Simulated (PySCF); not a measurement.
Charge on either side of a bond

Au(NCMe)Cl, C₂H₃AuClN (singlet state).
Geometry (PBE0-D3(BJ)/def2-SVP, Å), atoms numbered from 1 in this order:
```
atom  x, y, z in Å
Au1   -0.0101    0.0042   -2.7910
N2    -0.0095   -0.0054   -0.8071
C3    -0.0024   -0.0039    0.3460
C4     0.0056   -0.0035    1.7924
H5     0.2691    0.9970    2.1648
H6     0.7435   -0.7300    2.1627
H7    -0.9894   -0.2773    2.1722
Cl8   -0.0067    0.0189   -5.0401
```

Atomic charges (e) from the PBE0/pcSseg-1 (def2-TZVP on Au) density (PySCF):

| atom | Mulliken | ESP-fitted |
| --- | --- | --- |
| Au1 | +0.2151 | +0.0870 |
| N2 | -0.4210 | -0.2297 |
| C3 | +0.2275 | +0.3953 |
| C4 | -0.2085 | -0.5445 |
| H5 | +0.1897 | +0.2151 |
| H6 | +0.1897 | +0.2160 |
| H7 | +0.1896 | +0.2162 |
| Cl8 | -0.3820 | -0.3555 |

Problem. Cut each of the bonds Au1–N2, N2–C3 and C3–C4 in turn and sum the charges on the side of the atom named first.

Solution. In e; the other side holds the opposite charge:

| bond cut | piece | atoms | Mulliken | ESP-fitted |
| --- | --- | --- | --- | --- |
| Au1–N2 | AuCl | 2 | -0.167 | -0.268 |
| N2–C3 | AuNCl | 3 | -0.588 | -0.498 |
| C3–C4 | CAuClN | 4 | -0.360 | -0.103 |

Extremes among these pieces. Mulliken: lowest AuNCl at N2, highest AuCl at Au1; ESP-fitted: lowest AuNCl at N2, highest CAuClN at C3.

Problem. Do the schemes agree better on the pieces than on the single atoms at the cuts?

Solution. The spread between schemes averages 0.150 e for the pieces and 0.162 e for the atoms named first; it is smaller for the piece at 2 of the 3 cuts. The two are about equal.

Isolated species at its PBE0-D3(BJ)/def2-SVP geometry, gas phase. Atoms past krypton carry effective core potentials; spin–orbit coupling is left out.

Time and hardware: the PBE0/pcSseg-1 Au:def2-TZVP NMR shielding run behind this (8 atoms in its input) took 12 s (wall time) on one thread (processor not recorded).
